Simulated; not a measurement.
Basis-set extrapolation for C9H12, SMILES `CCc1cccc(C)c1` (PBE0-D4/def2-TZVP geometry, frozen core). Multiplicity 1, RHF reference.

|  | def2-TZVPP | def2-QZVPP |
| --- | --- | --- |
| HF | -347.936033 | -347.951047 |
| MP2 correlation | -1.475279 | -1.567117 |
| CCSD(T) correlation | -1.602065 | not run |

Energies in hartree. Use E(X) = E(∞) + A·exp(−7.88·√X) for Hartree–Fock and E(X) = E(∞) + B·X^(−2.97) for correlation, with X = 3 and 4, and add CCSD(T) minus MP2 of the smaller set to the MP2 limit.

Problem. What is the CCSD(T) energy at the basis-set limit?

Solution. HF limit: -347.951047 + (-0.015014) × 0.13774 = -347.95312. MP2 limit: -1.567117 + (-0.091838) × 0.74074 = -1.63515. Higher-order term: -1.602065 − (-1.475279) = -0.12679. Total: -349.71506 hartree, 464.6 kJ/mol below CCSD(T)/def2-TZVPP.

Wall times of runs on this molecule (21 atoms): PBE0-D4/def2-TZVPP single point, 2.5 s; CCSD(T)/def2-TZVPP single point, 28 s. They ran on one NVIDIA H100 GPU, with 2 threads of AMD EPYC 7R13. The hosts and some GPUs were shared, and the program was a development build.
